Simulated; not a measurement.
Results of a calculation; reference values are marked as such.
All-electron atom: Sr14+ in [Ne] 3s2 3p5 3d7 (not the ground configuration).

Level of theory: scalar-relativistic Kohn-Sham, LDA (Slater exchange, Perdew-Wang correlation), spin-polarised, spherical densities, finite nucleus; open shells are filled with parallel spins first (spin-orbit coupling, left out, can overturn this in heavy ions); Fermi nuclear charge, rms radius 4.224 fm (a radial shooting solver on a logarithmic mesh with Libxc functionals).

Energy parts (Ry):
part                        energy
total                  -6166.15598
kinetic                 6326.30127
electron-nucleus      -14174.24002
Hartree                 1858.96954
exchange-correlation    -177.18676

Orbitals (lengths in bohr, moments of r in powers of bohr):
\begin{tabular}{lrrr}
orbital & occ. & eigenvalue (Ry) & <r> \\ \hline
1s up & 1 & -1199.245 & 0.03921 \\
1s down & 1 & -1199.150 & 0.03920 \\
2s up & 1 & -187.5157 & 0.1724 \\
2s down & 1 & -187.0870 & 0.1722 \\
2p up & 3 & -170.0980 & 0.1501 \\
2p down & 3 & -169.7309 & 0.1499 \\
3s up & 1 & -50.58203 & 0.4695 \\
3s down & 1 & -49.93190 & 0.4712 \\
3p up & 3 & -44.89625 & 0.4674 \\
3p down & 2 & -44.24393 & 0.4695 \\
3d up & 5 & -35.74545 & 0.4404 \\
3d down & 2 & -35.05799 & 0.4433 \\
\end{tabular}

The highest occupied level is 3d down at -476.99 eV. The density falls to 0.001 e/bohr^3 at r = 1.42 bohr. Spin moment in Bohr magnetons: 4. The spin density at the nucleus is -3.523 e/bohr^3 (1s -2.543, 2s -6.821, 3s 5.841). Summed over all electrons, <r^2> = 3.626 bohr^2, which gives a Langevin (diamagnetic) susceptibility term of -2.87 x 10^-6 cm^3/mol. The electron density at the nucleus is 6.169e+04 e/bohr^3 (large components only).

Time and hardware: the calculation behind this needed 0.1 s of wall time on one thread (processor not recorded).
